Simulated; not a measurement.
The structure below was handed to an optimiser as a first guess. Zn(Et)(OH), ligands placed rigidly round Zn1: bent 120, second arrangement.

```xyz
10

Zn     1.1441    -0.5827    -1.0439
C     -0.6001    -0.5827    -0.0368
C     -1.1290     0.8148     0.2621
H     -0.4115    -1.1004     0.9037
H     -1.3661    -1.1466    -0.5629
H     -1.3575     1.3608    -0.6507
H     -0.4162     1.3963     0.8470
H     -2.0509     0.7388     0.8449
O      2.6488    -0.5827    -0.1751
H      3.5384    -0.3156    -0.3882
```
Charge 0, spin multiplicity 1.

Level of theory: PBE0/def2-TZVP, restricted.

After 23 energy evaluations the energy has fallen by 80.4 kJ/mol and the intended bonds are there, in a shape that is linear. The end point (C1): minimum.

Final geometry:
```xyz
10

Zn     1.3137    -0.5788    -0.1690
C     -0.6003    -0.5535     0.1136
C     -1.2237     0.8308     0.2801
H     -0.8031    -1.1696     0.9959
H     -1.0628    -1.0791    -0.7281
H     -1.0679     1.4592    -0.6005
H     -0.8057     1.3687     1.1347
H     -2.3052     0.7653     0.4399
O      3.0890    -0.6452    -0.3107
H      3.4661    -0.3979    -1.1559
```

Bonds are judged by distance (1.2 times the sum of covalent radii, 1.32 for bridging hydrogen, 1.5 where pieces are held stiffly; atoms across a flat four-ring of two O, N, S or halogen bridges, and doubly bridged s-block atoms, are not joined).
